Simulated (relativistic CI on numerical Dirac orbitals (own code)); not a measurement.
**Radial parameters of Db⁵⁴⁺**

These numbers are calculated, not measured: Dirac-Coulomb-Breit CI, separate exchange-only KLI orbitals for each configuration, QED by a radiative potential, unscaled Slater integrals (own radial code, finite nucleus).

Slater integrals F^k, G^k are unscaled and averaged over j, outside the closed core [Ar] 3d10 4p6 4d10; ζ comes from projecting the Hamiltonian with its Breit term on Σ l·s of the shell.

- 4s²4f⁵: F^2(4f,4f) = 426970, F^4(4f,4f) = 280350, F^6(4f,4f) = 205710, ζ(4f) = 69901 cm⁻¹; <r>(4f) = 0.2498, <r^2>(4f) = 0.07076 (bohr units).
- 4s²4f⁴5s: F^2(4f,4f) = 429320, F^4(4f,4f) = 281980, F^6(4f,4f) = 206940, ζ(4f) = 70804, G^3(4f,5s) = 57298 cm⁻¹; <r>(4f) = 0.2486, <r^2>(4f) = 0.07008, <r>(5s) = 0.4387, <r^2>(5s) = 0.2153 (bohr units).
- 4s²4f⁴5p: F^2(4f,4f) = 429530, F^4(4f,4f) = 282140, F^6(4f,4f) = 207060, ζ(4f) = 70902, F^2(4f,5p) = 175120, G^2(4f,5p) = 49083, G^4(4f,5p) = 47950, ζ(5p) = 1.198e+06 cm⁻¹; <r>(4f) = 0.2485, <r^2>(4f) = 0.07003, <r>(5p) = 0.4696, <r^2>(5p) = 0.2481 (bohr units).

Averages of the first 8 configurations, taken without configuration mixing, which lowers the lowest level and can move excited configurations by several eV; other configurations of the list can lie among them:

```
Configuration  Parity  States  Average energy above the lowest level (eV)
       4s²4f⁵     odd    2002                                        98.2
     4s²4f⁴5s    even    2002                                       661.5
     4s²4f⁴5p     odd    6006                                       909.9
    4s²4f³5s²     odd     364                                      1243.1
        4s4f⁶    even    6006                                      1719.8
   4s²4f³5s5p    even    4368                                      1486.9
    4s²4f³5p²     odd    5460                                      1740.3
     4s²4f⁴6s    even    2002                                      1598.2
```

Cost: the run behind this took 1.4 s (wall time) on one thread (processor not recorded).
